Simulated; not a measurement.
A set of 12 reactions (group exchange), with CCSD(T)/CBS values in kJ/mol:

```
                                                                        reaction      ΔE
`[CH3][Al]([CH3])[CH2]Cl` + `[F][GeH3]` → `[F][GeH2][CH2]Cl` + `[CH3][AlH][CH3]`    29.1
    `[CH3][In]([CH3])[OH]` + `C/N=C(\N)O` → `[CH3][In]([CH3])[NH2]` + `CN=C(O)O`    46.6
                   `[AlH2][SiH2]Cl` + `OC(F)F` → `O[C](F)(F)[AlH2]` + `[SiH3]Cl`    28.2
                      `C[SiH2]O` + `N[Si](O)(O)O` → `C[SiH](O)[Si](O)(O)O` + NH₃    87.5
         `[SeH][SiH]1BC1` + `C=[CH][GeH3]` → `C=[C]([GeH3])[SeH]` + `B1C[SiH2]1`   105.5
                                   `C=NBC` + `OC/C=C/Cl` → `CB/C=C/Cl` + `C=NCO`    85.1
                             `F[CH](F)[GeH3]` + `BC=O` → `O=C[BH][GeH3]` + `FCF`   -42.1
    `O[SiH](F)[S][GeH3]` + `C[SiH](O)F` → `O[Si@H](F)C[Si@H](O)F` + `[SH][GeH3]`    44.5
                           `C[Se]CO` + `[CH3][AlH2]` → `[CH3][AlH][Se]C` + CH₃OH  -151.6
                                     `C=NBC` + `CBC(C)=S` → `CBBC` + `C=NC(C)=S`   160.9
              `C=N[SiH2]F` + `[CH3][SnH2][F]` → `[CH3][SnH]([F])[SiH2]F` + `C=N`    37.8
                                   `C=C(F)[SeH]` + `OCF` → `OC(F)[SeH]` + `C=CF`    -1.0
```

Calculated with an electronic-structure code (gas phase, PBE0-D4/def2-TZVP geometries, no zero-point term in ΔE). CBS: MP2 limit from def2 TZ/QZ plus the TZ coupled-cluster correction, frozen cores. This one scheme is used for every species. Double bonds are as drawn, so ΔE can hold a change between cis and trans. Functionals use def2-TZVPP. B3LYP here is the variant with VWN-RPA as its local correlation; programs differ in this. Elements past krypton have def2 core potentials. For Ge, In, Se, Sn outer-core shells are correlated without core-valence functions, which leaves a few kJ/mol of doubt a bond. Scalar relativity is left out up to krypton. One conformer a species, not always the lowest. Close contacts that the SMILES don't draw, and that count in the energies: Cl···Al 2.50 Å in `[CH3][Al]([CH3])[CH2]Cl`; S···B 2.24 Å in `CBC(C)=S`.

(1) Give the mean, mean absolute and largest difference (level minus CCSD(T)/CBS, kJ/mol) for: PBE0-D4, ωB97X-V, B2PLYP, PBE, r2SCAN, B3LYP, HF/def2-TZVPP, MP2/def2-TZVPP, SCS-MP2/def2-TZVPP, CCSD(T)/def2-TZVPP, HF/def2-QZVPP, HF/CBS(def2), MP2/CBS(def2), CCSD/CBS(def2). (Estimate.)

The largest T1 diagnostic in the set is 0.021, for `BC=O` (customary mark 0.02).

CCSD(T)/CBS is a level of theory with its own doubt, and the functionals carry their triple-zeta basis error, so these figures describe this set and don't rank the functionals.

Results:

(1) The calculation gave: 
```
             level  mean  mean absolute  largest
           PBE0-D4   0.4            4.4    -13.9
           ωB97X-V  -0.6            3.3    -11.0
            B2PLYP   2.0            2.5      6.0
               PBE   1.0            6.4    -20.5
            r2SCAN   2.5            3.3      7.7
             B3LYP   1.9            2.9      9.4
     HF/def2-TZVPP   0.4            9.7    -29.3
    MP2/def2-TZVPP   2.0            3.2      8.5
SCS-MP2/def2-TZVPP   1.2            3.9      9.6
CCSD(T)/def2-TZVPP   0.2            2.4     -4.5
     HF/def2-QZVPP   0.7            9.7    -29.7
      HF/CBS(def2)   0.7            9.7    -29.7
     MP2/CBS(def2)   1.8            3.0      6.1
    CCSD/CBS(def2)  -0.2            1.5     -5.5
```

Wall times of runs on species here (4 to 15 atoms): PBE0-D4/def2-TZVPP single point (47 runs), 0.45 to 12 s each on 2 to 4 threads, plus one NVIDIA H100 GPU for 2 of the runs; wB97X-V/def2-TZVPP single point (47 runs), 1.4 to 28 s each on 2 to 4 threads, plus one NVIDIA H100 GPU for 2 of the runs; MP2/def2-QZVPP single point (40 runs), 3.1 to 69 s each on 2 to 4 threads, plus one NVIDIA H100 GPU for 3 of the runs; PBE0-D4/def2-TZVP relaxation (47 runs), 2.4 s to 2 min each on 2 to 4 threads, plus one NVIDIA H100 GPU for 3 of the runs; CCSD(T)/def2-TZVPP single point (47 runs), 1.6 s to 7 min each on 2 to 4 threads, plus one NVIDIA H100 GPU for 3 of the runs; PBE0-D4/def2-TZVP vibrational analysis (36 runs), 7 s to 5.5 min each on 2 to 4 threads. They ran on various AMD EPYC, Arm Neoverse and Intel Xeon processors (where recorded). Some hosts and some GPUs were shared, and the program was a development build.
